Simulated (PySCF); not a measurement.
CuI (SMILES [Cu][I]), singlet, at a GFN2-xTB geometry (such geometries of metal compounds can be far from the true shape) (core potentials on I); HF/def2-SV(P) run with PySCF.

Starting point, a job that works:

The PySCF input:
```python
from pyscf import gto, scf

mol = gto.M(
    atom='''
Cu   -0.000000   -0.000000   -1.554080
I     0.000000    0.000000    0.850346
''',
    basis='def2-sv(p)',
    ecp={'I': 'def2-sv(p)'},
    charge=0,
    spin=0,
    verbose=4,
)

mf = scf.RHF(mol)
mf.kernel()
```

It converges to -1935.41674 Eh.

Edit:
```diff
     atom='''
-Cu   -0.000000   -0.000000   -1.554080
-I     0.000000    0.000000    0.850346
+Cu   -0,00000000   -0.00000000   -1.55408011
+I     0.00000000    0.00000000    0.85034572
 ''',
```

Q: Predict the outcome of the edited job.

A: A coordinate of atom 1 has a decimal comma. The run ends without an error, but with the wrong result: -1920.08477 Eh against -1935.41674 Eh for the correct input (15.33 Eh). Signs: nuclear repulsion 451.17 Eh in place of 159.56 Eh.

Edit:
```diff
     basis='def2-sv(p)',
-    ecp={'I': 'def2-sv(p)'},
     charge=0,
```

Q: Predict the outcome of the edited job.

A: The core potential that belongs to the basis was left out. The run ends without an error, but with the wrong result: -3634.52936 Eh against -1935.41674 Eh for the correct input (-1699.11 Eh). Signs: nuclear repulsion 338.27 Eh in place of 159.56 Eh; electrons (alpha, beta) 41, 41 in place of 27, 27.

Edit:
```diff
     charge=0,
-    spin=0,
+    spin=2,
 )
-mf = scf.RHF(mol)
+mf = scf.UHF(mol)
 mf.kernel()
```

Q: Predict the outcome of the edited job.

A: The spin was typed as 2, another state of the same parity. The run ends without an error, but with the wrong result: -1935.36650 Eh against -1935.41674 Eh for the correct input (31.53 kcal/mol). Signs: electrons (alpha, beta) 28, 26 in place of 27, 27; <S^2> 2.01 in place of 0.00.

Edit:
```diff
     atom='''
-Cu   -0.000000   -0.000000   -1.554080
-I     0.000000    0.000000    0.850346
+Cu   -0.00000000   -0.00000000   -2.93678578
+I     0.00000000    0.00000000    1.60692052
 ''',
```

Q: What does the program do after this edit?

A: Coordinates in bohr were typed where the program reads ångström. The run ends without an error, but with the wrong result: -1935.31658 Eh against -1935.41674 Eh for the correct input (62.9 kcal/mol). Signs: nuclear repulsion 84.44 Eh in place of 159.56 Eh.
